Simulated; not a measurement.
Program: an electronic-structure code. Geometries: PBE0-D4/def2-TZVP. ΔE: electronic, gas phase. CCSD(T)/CBS adds triple-zeta CCSD(T) − MP2 to the extrapolated MP2 energy (def2 sets, frozen cores). This one scheme is used for every species. DFT in def2-TZVPP. B3LYP here is the variant with VWN-RPA as its local correlation; programs differ in this. Each species was taken in one conformer, which may not be the lowest.

Consider the ligand exchange at the Si–C bond: `O[SiH2]C[SiH](O)F` + `N[SiH2][SiH3]` → `O[SiH2]N[SiH2][SiH3]` + `C[SiH](O)F`.

Problem. Is it downhill or uphill in electronic energy at CCSD(T)/CBS, and by how much? (An estimate is asked.)

Solution. The program gave: Downhill: ΔE = -55.1 kJ/mol.

Problem. What do these levels give: PBE-D4, PBE0-D4, ωB97X-V, ωB97M-V, PBE, PBE0, B3LYP, MP2/def2-TZVPP, SCS-MP2/def2-TZVPP, HF/CBS(def2), MP2/CBS(def2), CCSD/CBS(def2)? (Estimate.)

Solution. Computed: PBE-D4 -48.1, PBE0-D4 -50.0, ωB97X-V -52.6, ωB97M-V -53.0, PBE -47.9, PBE0 -49.7, B3LYP -54.6, MP2/def2-TZVPP -55.8, SCS-MP2/def2-TZVPP -57.8, HF/CBS(def2) -64.5, MP2/CBS(def2) -56.1, CCSD/CBS(def2) -56.1 kJ/mol.

Largest T1 diagnostic among the species: 0.012.

In def2-TZVPP, CCSD(T) changes the Hartree–Fock value by +8.3 kJ/mol (the triples alone add +1.0 kJ/mol) and MP2 changes it by +7.3 kJ/mol.

Wall-clock times of runs on species here (9 to 14 atoms): PBE-D4/def2-TZVPP single point (4 runs), 2.5 to 6 s each on 2 threads, plus one NVIDIA H100 GPU for 2 of the runs; PBE0-D4/def2-TZVP vibrational analysis, 1.8 min on 2 threads. The processor was AMD EPYC 7R13 (where recorded). Some hosts and some GPUs were shared with other jobs. The program was a development build.
